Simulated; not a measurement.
Two structures of CH₇ClSi₂, singlet, reached by relaxing down either side of one saddle point (PBE0-D4/def2-TZVP). Energies are electronic, without zero-point energy. Program: an electronic-structure code. Basis: def2-TZVPP and def2-QZVPP. Cores are frozen in the correlated methods. Extrapolation: Hartree–Fock as exp(−7.88 √X), correlation as X^−2.97. First:

```xyz
11
angstrom
Si 1.5171 1.0493 -0.0887
Si -0.6952 0.3097 -0.2748
Cl -1.8488 1.4962 0.9723
H -1.2059 0.5252 -1.6549
C -0.9099 -1.4733 0.2226
H 1.6162 2.4847 -0.4614
H 2.3976 0.2547 -0.9897
H 1.9873 0.8736 1.3118
H -1.9608 -1.7640 0.1606
H -0.5655 -1.6359 1.2458
H -0.3321 -2.1201 -0.4435
```

Second:

```xyz
11
angstrom
Si 1.5279 1.7033 0.1018
Si -0.1624 -0.7085 -0.9008
Cl -0.5676 1.5269 0.2165
H -1.2837 -0.3773 -1.8737
C -1.1874 -1.7000 0.3575
H 1.7649 3.0251 0.7407
H 1.9364 1.7360 -1.3135
H 2.1392 0.6283 0.9041
H -2.1744 -1.2855 0.5709
H -0.6497 -1.8602 1.2944
H -1.3431 -2.6878 -0.0977
```

Which bonds change from the first to the second?

CH₇ClSi₂ ([CH3][SiH]([SiH3])[Cl]) → SiH₃Cl ([SiH3][Cl]) + CH₄Si ([CH3][SiH]) (still joined by a long Si–Cl bond); bonds formed: Si1–Cl3; bonds broken: Si1–Si2; bonds weakened to dative contacts: Si2–Cl3.

Give the saddle point's structure and its height above each. (An estimate is asked for; the value comes from the calculation.)

The calculation gives: 2.333 eV above the first and 0.094 eV above the second (CCSD(T) at an estimated basis limit (MP2 extrapolated from triple and quadruple zeta, plus CCSD(T) − MP2 in triple zeta)).
Si1  (1.462, 1.543, 0.047)
Si2  (-0.176, -0.525, -0.806)
Cl3  (-0.685, 1.586, 0.284)
H4  (-1.201, -0.291, -1.894)
C5  (-1.144, -1.652, 0.367)
H6  (1.698, 2.874, 0.686)
H7  (1.919, 1.660, -1.352)
H8  (2.123, 0.539, 0.905)
H9  (-2.176, -1.332, 0.524)
H10  (-0.647, -1.756, 1.334)
H11  (-1.173, -2.646, -0.095)
(Å)

No T1 diagnostic of these runs exceeds 0.012.

Losses and insertions of silylenes and their heavier kin drive the gas-phase chemistry of silicon and germanium vapour deposition.

Labels in which every atom is bracketed show which atoms are joined, not bond orders.

For scale, one of the runs: CCSD(T)/def2-TZVPP, 255 basis functions (an equivalent command: `dft run in.yaml --threads 4`). Hardware: 4 CPU threads, shared host. Wall time 110 s; peak host memory 5.1 GiB.
